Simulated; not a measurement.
One start relaxed at several levels (unnamed code in def2-TZVP with def2 ECPs; PBE unrestricted, r2SCAN unrestricted, B3LYP (VWN5) unrestricted, PBE0 unrestricted): [HI2Si]+, multiplicity 1.

```xyz
4

I     -2.0961    -1.0176     0.0590
Si     0.0014     0.2258    -0.0091
I      2.1285    -0.8850     0.0089
H     -0.0338     1.6769    -0.0588
```
Charge +1, spin multiplicity 1.

Bonds are judged by distance (1.2 times the sum of covalent radii, 1.32 for bridging hydrogen, 1.5 where pieces are held stiffly; atoms across a flat four-ring of two O, N, S or halogen bridges, and doubly bridged s-block atoms, are not joined).

```
level         first stationary point  lowering from it (kcal/mol)  final structure  point group  I–Si bonds (Å)  Si–H bonds (Å)  lowest mode (cm⁻¹)  rough cost (core-s, shared machine)
------------  ----------------------  ---------------------------  ---------------  -----------  --------------  --------------  ------------------  -----------------------------------
PBE                          minimum                          0.0       same bonds          C2v           2.343           1.486                  92                                  100
r2SCAN                       minimum                          0.0       same bonds          C2v           2.327           1.474                  97                                  200
B3LYP (VWN5)                 minimum                          0.0       same bonds          C2v           2.342           1.471                  95                                  200
PBE0                         minimum                          0.0       same bonds          C2v           2.323           1.475                  96                                  200
```

No other multiplicity that converged ends lower. At the end point <S²> = 0.00. Spin–orbit coupling is left out, which matters for heavy atoms.
